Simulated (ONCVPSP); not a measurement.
K: ONCV pseudisation with LDA (Perdew-Zunger), fully relativistic reference atom.

- Element: potassium
- Generator: ONCVPSP 4.0.1
- Type: optimised norm-conserving Vanderbilt (ONCV)
- Functional: LDA (Perdew-Zunger)
- Relativity: fully relativistic
- Frozen core: [Ne]
- Valence charge: 9
- Reference configuration: 3s2 3p6 4s0.5 (charge +0.5)
- Partial waves: 3s+4s: rc 2.00 bohr, ncon 3, nbas 7, qcut 7.1 1/bohr, 2 projectors; 3p: rc 1.55 bohr, ncon 4, nbas 7, qcut 10.5 1/bohr, 2 projectors, debl 1.4 Ha; d scattering state at 0.04 Ha: rc 1.80 bohr, ncon 4, nbas 8, qcut 4.6 1/bohr, 1 projector
- Local potential: polynomial inside 1.05 bohr (lpopt 5, dvloc0 2 Ha)
- Core correction: none

Open shells are filled in proportion to 2j + 1.

In the d channel the program set the typed energies aside and used 0.050 Ha (j = l + 1/2; the other j can differ).

All-electron outer shells of the reference configuration (LDA (Perdew-Zunger), scalar-relativistic, ld1.x):

| shell | level (eV) | outermost node (bohr) | outermost maximum (bohr) |
| --- | --- | --- | --- |
| 3s | -38.06 | 0.48 | 1.07 |
| 3p | -21.70 | 0.45 | 1.15 |
| 4s | -4.43 | 1.58 | 3.78 |

Calculated quality:

```json
{
 "Cutoffs needed": "20 Ha and 30 Ha (the cutoffs (Ha) at which the residual kinetic energy of the hardest occupied pseudo-wave falls to 1 and 0.1 mHa per electron) The cutoffs count occupied waves only; projector 1 of the d channel, the hardest unoccupied one, needs 67 Ha at the loose tolerance.",
 "Ghost test": "no bound ghost flagged; no localised positive-energy state flagged",
 "Largest excitation error": "-1.0 meV (all-electron minus pseudo) for 3s2 3p6 3d1 4s0, out of 4 test configurations"
}
```

Generation and tests took about 4.9 s on one core of a shared server CPU.
